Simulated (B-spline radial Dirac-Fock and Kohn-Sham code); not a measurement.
EELS cross sections of the At M2 (3p1/2) edge

System: atomic astatine, [Xe] 4f14 5d10 6s2 6p5. Method: the first Born approximation with generalised oscillator strengths from a Dirac-Hartree-Slater potential (longitudinal and transverse terms; continuum final states only, so no white lines or fine structure). Computed with a radial B-spline solver. The edge is taken at 4008.0 eV (tabulated value).

Input of the calculation (task.json; shells as n, l, electrons):

```json
{"items": [{
  "Z": 85,
  "q": 0,
  "cfg": [[1, 0, 2], [2, 0, 2], [2, 1, 6], [3, 0, 2], [3, 1, 6], [3, 2, 10], [4, 0, 2], [4, 1, 6], [4, 2, 10], [4, 3, 14], [5, 0, 2], [5, 1, 6], [5, 2, 10], [6, 0, 2], [6, 1, 5]],
  "A": 210,
  "rrms": 5.5391,
  "do": "eels",
  "beams": [[60, 10], [60, 20], [60, 50], [80, 20], [100, 5], [100, 10], [100, 50], [100, 100], [120, 100], [200, 10], [200, 100], [300, 5], [300, 20], [300, 50]],
  "edges": {"M2": 4008.0}
}]}
```

Command: `python xray2_run.py task.json out`

Partial cross sections σ(β, Δ) in barn, integrated over a window Δ above the edge and up to the collection semi-angle β, for parallel illumination:

| E₀ (kV) | β (mrad) | Δ = 25 eV | Δ = 50 eV | Δ = 100 eV | Δ = 200 eV | Δ = 300 eV |
| --- | --- | --- | --- | --- | --- | --- |
| 60 | 10 | 0.149 | 0.297 | 0.582 | 1.11 | 1.59 |
| 60 | 20 | 0.544 | 1.09 | 2.14 | 4.08 | 5.84 |
| 60 | 50 | 2.26 | 4.57 | 8.99 | 17.2 | 24.7 |
| 80 | 20 | ? | ? | ? | ? | ? |
| 100 | 5 | 0.0657 | 0.130 | 0.256 | 0.489 | 0.700 |
| 100 | 10 | 0.248 | 0.493 | 0.968 | 1.85 | 2.65 |
| 100 | 50 | 2.59 | 5.23 | 10.3 | 19.8 | 28.5 |
| 100 | 100 | 4.61 | 9.51 | 18.7 | 35.9 | 51.9 |
| 120 | 100 | 4.48 | 9.26 | 18.2 | 35.0 | 50.6 |
| 200 | 10 | 0.485 | 0.963 | 1.89 | 3.64 | 5.23 |
| 200 | 100 | 4.08 | 8.46 | 16.7 | 32.1 | 46.6 |
| 300 | 5 | 0.237 | 0.470 | 0.924 | 1.77 | 2.54 |
| 300 | 20 | 1.48 | 2.96 | 5.83 | 11.3 | 16.3 |
| 300 | 50 | 2.83 | 5.79 | 11.4 | 22.0 | 31.9 |

Q: Give the row for 80 kV and 20 mrad.

A: 0.691 b for 25 eV, 1.38 b for 50 eV, 2.71 b for 100 eV, 5.18 b for 200 eV, 7.43 b for 300 eV.
